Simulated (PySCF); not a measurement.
Molecule: SMILES C1CO[SiH2]OC1, C3H8O2Si.

Cartesian coordinates in Å; atom numbers follow the order of the lines, from 1:
```xyz
14

C     1.1775    0.0680   -0.3099
C     0.3505    1.3236   -0.0525
O    -0.9942    1.1598   -0.4121
Si   -1.7876   -0.2496   -0.1916
O    -0.6960   -1.4104    0.1612
C     0.6327   -1.1108    0.4898
H     1.1214   -0.1757   -1.3725
H     2.2163    0.2491   -0.0347
H     0.4100    1.5940    1.0104
H     0.7375    2.1609   -0.6439
H    -2.6930   -0.1019    0.9447
H    -2.3941   -0.6039   -1.4620
H     1.2202   -2.0132    0.2875
H     0.6981   -0.8904    1.5635
```

Frames of a GFN2-xTB Langevin trajectory at 300 K; GIAO PBE0/pcSseg-1 shieldings in PySCF 2.14.0 with density-fitted response routines, gas phase, non-relativistic; equivalent atoms averaged within each frame.

Shifts are taken against calculated references (same method and geometry level): ¹³C (σref 186.93) and ²⁹Si (σref 349.16) and ¹H (σref 31.72) against TMS; ¹⁷O (σref 336.08) against H2O. The references are static minima.

How do the shifts (ppm) fluctuate along the trajectory?

Results:


```
         time (fs)  C2/C6    C1  O3/O5    Si4  H11/H12  H9/H10/H13/H14  H7/H8
optimised geometry   67.1  36.7   34.3  -32.7     4.98            4.39   1.78
               250   65.9  40.8   33.2  -36.8     5.36            4.46   2.05
               425   68.2  37.5   44.7  -26.8     4.76            4.18   2.02
               625   63.5  36.9   30.0  -30.5     5.19            4.27   1.58
               800   68.0  39.8   36.2  -27.9     5.11            4.69   2.44
              1000   68.7  39.4   36.8  -35.1     5.20            4.62   2.08
    mean of frames   66.8  38.9   36.2  -31.4     5.12            4.44   2.04
standard deviation    2.2   1.6    5.5    4.4     0.22            0.22   0.31
```

5 frames give an uncertainty of the mean of about the standard deviation over 2.2 at best, since frames this close in time may not be independent; classical motion lacks zero-point vibration, and the reference would need the same averaging.

Cost: 6 timed runs behind this (PBE0/pcSseg-1 NMR shielding; inputs of 14 atoms) took 14 to 27 s of wall time each (median 19 s), on one thread of Intel Xeon Platinum 8259CL (where recorded). Some hosts were shared with other jobs.
